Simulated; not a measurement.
Results of a calculation; reference values are marked as such.
The lawrencium ion Lr+, 102 electrons, occupied as [Rn] 5f14 7s2.

Level of theory: Dirac Kohn-Sham, exchange-only B88, spin-unpolarised, spherical densities, point nucleus (a radial shooting solver on a logarithmic mesh with Libxc functionals).

Energy parts (eV):
| part | energy |
|---|---|
| total | -1028078.72 |
| kinetic | 1367598.30 |
| electron-nucleus | -2755180.62 |
| Hartree | 375587.29 |
| exchange | -16083.69 |

Orbitals (lengths in bohr, moments of r in powers of bohr; r(max) is where P^2 peaks):
| orbital | occ. | eigenvalue (eV) | <r^2> | <r^4> | <1/r> | r(max) |
|---|---|---|---|---|---|---|
| 1s1/2 | 2 | -153866.3 | 0.0001856 | 1.034e-07 | 154.8 | 0.006450 |
| 2s1/2 | 2 | -30062.19 | 0.002683 | 0.00001316 | 40.22 | 0.04031 |
| 2p1/2 | 2 | -29063.94 | 0.001798 | 7.256e-06 | 39.97 | 0.02769 |
| 2p3/2 | 4 | -22216.10 | 0.002953 | 0.00001720 | 26.01 | 0.03820 |
| 3s1/2 | 2 | -7852.545 | 0.01752 | 0.0004695 | 14.34 | 0.1148 |
| 3p1/2 | 2 | -7404.180 | 0.01555 | 0.0003903 | 14.19 | 0.1056 |
| 3p3/2 | 4 | -5779.886 | 0.02157 | 0.0007289 | 10.47 | 0.1261 |
| 3d3/2 | 4 | -5113.496 | 0.01594 | 0.0004475 | 10.38 | 0.09607 |
| 3d5/2 | 6 | -4809.997 | 0.01750 | 0.0005294 | 9.735 | 0.1013 |
| 4s1/2 | 2 | -2130.489 | 0.07953 | 0.009050 | 6.131 | 0.2545 |
| 4p1/2 | 2 | -1923.083 | 0.07830 | 0.008976 | 6.001 | 0.2497 |
| 4p3/2 | 4 | -1476.297 | 0.1035 | 0.01553 | 4.731 | 0.2883 |
| 4d3/2 | 4 | -1160.857 | 0.1001 | 0.01528 | 4.561 | 0.2746 |
| 4d5/2 | 6 | -1083.269 | 0.1076 | 0.01759 | 4.333 | 0.2850 |
| 4f5/2 | 6 | -667.5778 | 0.09574 | 0.01576 | 4.103 | 0.2364 |
| 4f7/2 | 8 | -645.6491 | 0.09915 | 0.01683 | 4.017 | 0.2409 |
| 5s1/2 | 2 | -503.3877 | 0.3203 | 0.1431 | 2.795 | 0.5146 |
| 5p1/2 | 2 | -416.6979 | 0.3397 | 0.1637 | 2.675 | 0.5241 |
| 5p3/2 | 4 | -297.8908 | 0.4501 | 0.2881 | 2.183 | 0.5998 |
| 5d3/2 | 4 | -174.1202 | 0.5360 | 0.4302 | 1.964 | 0.6308 |
| 5d5/2 | 6 | -156.7956 | 0.5805 | 0.5064 | 1.870 | 0.6540 |
| 5f5/2 | 6 | -19.6036 | 1.165 | 2.890 | 1.366 | 0.7562 |
| 5f7/2 | 8 | -16.9548 | 1.260 | 3.502 | 1.321 | 0.7728 |
| 6s1/2 | 2 | -77.2961 | 1.541 | 3.431 | 1.159 | 1.072 |
| 6p1/2 | 2 | -51.0486 | 1.911 | 5.486 | 1.030 | 1.156 |
| 6p3/2 | 4 | -32.5937 | 2.853 | 12.52 | 0.8130 | 1.380 |
| 7s1/2 | 2 | -10.7619 | 11.63 | 204.9 | 0.3908 | 2.786 |

The highest occupied level is 7s1/2 at -10.762 eV. For comparison, the ionisation energy in NIST's Atomic Spectra Database is 14.54 eV (theoretical). In exact Kohn-Sham theory the highest level is minus the ionisation energy, but local and semilocal functionals leave it too shallow, through self-interaction and a potential that decays too fast; potentials with the right tail come closer. The density falls to 0.001 e/bohr^3 at r = 4.59 bohr.

Time and hardware: the run behind this needed 0.21 s of wall time on one thread (processor not recorded).
